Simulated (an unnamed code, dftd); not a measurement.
System: AlHF$_{2}$, charge 0, singlet. AlHF2 (SMILES [F][AlH][F]).
B3LYP-D3(BJ)/def2-TZVP minimum from the unnamed code:
```
Al
F 1 1.6442
F 1 1.6442 2 117.93
H 1 1.5535 2 121.03 3 180.00
```

Wanted: enthalpy of formation at 298 K (by atomisation, with harmonic B3LYP-D3(BJ) thermal terms and the atoms' measured values of the G2/97 table; no spin-orbit terms), in kcal/mol. UHF or UKS for unpaired electrons; spin-orbit terms are left out. Correlated methods leave the cores frozen. Rows without X2C or -DK are non-relativistic. CBS(X,Y): correlation extrapolated as X^-3, Hartree-Fock from the larger set (Q,5: extrapolated as (X+1)exp(-9√X)). A bracket is a step between two methods taken in the basis named. The functionals are non-relativistic, so their misses hold any scalar relativity. Double hybrids freeze cores in their MP2 part. 'core' is core correlation in cc-pwCVTZ (1s frozen past Ne), 'X2C' scalar relativity in cc-pVTZ-DK, both at CCSD(T). Where a partner has so few electrons that a lower coupled-cluster level is exact, that level stands in.

```csv
level,program,enthalpy of formation at 298 K (kcal/mol),difference against the last row
PBE-D4/def2-TZVPD,unnamed code + dftd4,-182.8,4.7
PBE/def2-TZVPD,unnamed code,-181.9,5.6
B3LYP/def2-TZVPD,unnamed code,-178.0,9.5
r2SCANh/def2-TZVPD,unnamed code,-179.5,8.0
B2PLYP-D3(BJ)/def2-TZVPD,unnamed code + dftd3,-181.8,5.7
MP2/cc-pV(5+d)Z,unnamed code,-203.1,-15.6
CCSD(T)/cc-pV(D+d)Z,unnamed code,-149.9,37.6
CCSDT(Q)/cc-pV(D+d)Z,unnamed code,-150.3,37.2
"CCSD(T)/CBS(cc-pV(Q+d)Z,cc-pV(5+d)Z) + [CCSDT(Q) - CCSD(T)]/cc-pV(D+d)Z + core + X2C",unnamed code,-188.0,-0.5
"CCSD(T)/CBS(cc-pV(Q+d)Z,cc-pV(5+d)Z) + [CCSDT(Q) - CCSD(T)]/cc-pV(T+d)Z + core + X2C",unnamed code,-187.5,0.0
```
